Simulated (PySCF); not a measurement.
Identify the unknown among the candidates.

All candidates are C5H8O2.

- UV, strongest line: among the 10 lowest singlet transitions: S2 at 7.99 eV (155 nm, f = 0.303) [TDDFT wB97X-D/def2-SVPD]
- Valence photoelectron: vertical ionisation energy: 10.37 eV [ΔSCF wB97X-D/def2-SVPD]
- Rotational structure: rotational constants A, B, C: 7.309, 1.637, 1.507 GHz [PBE0-D3(BJ)/def2-SVP]
- 13C NMR: chemical shifts (computed TMS as zero) by class: 181.6 (1 C), 53.6 (1 C), 14.4 (1 C), 11.2 (2 C) ppm [GIAO B97-2/pcSseg-2]
- Triplet: lowest triplet excitation (Tamm–Dancoff): 5.65 eV [TDA wB97X-D/def2-SVPD]
- UV, first state: lowest singlet excitation: 6.09 eV (204 nm, f = 0.000) [TDDFT wB97X-D/def2-SVPD]
- Polarisability: 65.3 au [wB97X-D/def2-SVPD]
- XPS: C1s 290.9 (×2), C1s 291.1, C1s 292.5, C1s 294.3, O1s 537.4, O1s 539.3 eV [ΔSCF SCAN, pcX-2 on the ionised atom, pcseg-1 elsewhere, spin-free X2C]

Electronic properties: PySCF, gas phase, density fitting. Levels stand in brackets. Geometry: PBE0-D3(BJ)/def2-SVP, one conformer, isolated molecule. NMR classes are plain means over equivalent atoms (diastereotopic ones count apart unless rotation or inversion swaps them), as if these changed places fast.

Question: Which candidate is it?
A. `CC[C@H]1OCC1=O`
B. `C=C[C@H](C)C(=O)O`
C. `CC(=O)CC(C)=O`
D. `COC(=O)C1CC1`

Answer: D. It is `COC(=O)C1CC1`. Numbering: `[CH3:1][O:2][C:3](=[O:4])[CH:5]1[CH2:6][CH2:7]1`. Its formula, C5H8O2, gives 2 degrees of unsaturation: 1 ring and 1 π bond in the structure found. 5 carbons fall into 4 classes; from least to most shielded: ester carbonyl carbon [C3] (181.6 ppm), methoxy carbon [C1] (53.6 ppm), sp3 carbon next to a carbonyl [C5] (14.4 ppm), three-membered-ring carbon [C6/C7] (11.2 ppm, 2 C). The core levels belong to: C1s 290.9 eV, three-membered-ring carbon [C6/C7]; C1s 291.1 eV, sp3 carbon next to a carbonyl [C5]; C1s 292.5 eV, methoxy carbon [C1]; C1s 294.3 eV, ester carbonyl carbon [C3]; O1s 537.4 eV, ester carbonyl oxygen [O4]; O1s 539.3 eV, ester single-bonded oxygen [O2]. The first electron is taken from the HOMO, whose largest Löwdin shares are 0.66 on the ester carbonyl oxygen, 0.10 on the ester single-bonded oxygen, 0.09 on the ester carbonyl carbon and 0.09 on the sp3 carbon next to a carbonyl. By its constants the optimised geometry is an asymmetric top.

The others, at the same levels:
- `CC(=O)CC(C)=O` fails: it has 3 carbon classes against 4; its computed 13C shifts are 206.5 (2 C), 64.1 (1 C), 30.6 (2 C) ppm, lowest singlet excitation is 4.30 eV (289 nm, f = 0.006) (against 6.09 eV) and vertical ionisation energy is 9.70 eV (against 10.37 eV).
- `C=C[C@H](C)C(=O)O` fails: its computed core binding energies are C1s 290.4, C1s 290.8, C1s 290.8, C1s 291.3, C1s 294.7, O1s 537.8, O1s 540.0 eV, rotational constant A is 3.569 GHz (against 7.309 GHz) and smallest rotational constant is 1.628 GHz (against 1.507 GHz).
- `CC[C@H]1OCC1=O` fails: its computed core binding energies are C1s 290.9, C1s 291.0, C1s 292.3, C1s 292.5, C1s 293.6, O1s 538.3, O1s 538.5 eV, lowest singlet excitation is 4.33 eV (286 nm, f = 0.000) (against 6.09 eV) and vertical ionisation energy is 9.85 eV (against 10.37 eV).

Each candidate is one conformer, not necessarily the lowest. The conformers computed, where there is a choice (atom-mapped SMILES and torsion angles):
- `[CH3:1][O:2][C:3](=[O:4])[CH:5]1[CH2:6][CH2:7]1`: C1–O2–C3–O4 0°, O2–C3–C5–C6 -146°
- `[CH3:1][C:2](=[O:3])[CH2:4][C:5]([CH3:6])=[O:7]`: C1–C2–C4–C5 88°, C2–C4–C5–C6 89°
- `[CH2:1]=[CH:2][C@H:3]([CH3:4])[C:5](=[O:6])[OH:7]`: C1–C2–C3–C4 -122°, C2–C3–C5–O6 81°, H–O7–C5–C3 177°
- `[CH3:1][CH2:2][C@H:3]1[O:4][CH2:5][C:6]1=[O:7]`: C1–C2–C3–O4 -178°

Timing: 10 timed runs behind this (inputs of 15 atoms) took 45 s to 4.1 min of wall time each (median 65 s), on one thread (processor not recorded). Among them: B97-2/pcSseg-2 NMR shielding (2 runs), 45 to 65 s each; PBE0-D3(BJ)/def2-SVP geometry optimisation (2 runs), 65 to 69 s each; TDDFT wB97X-D/def2-SVPD (3 runs), 77 s to 4.1 min each. Each time covers all that its run computed.
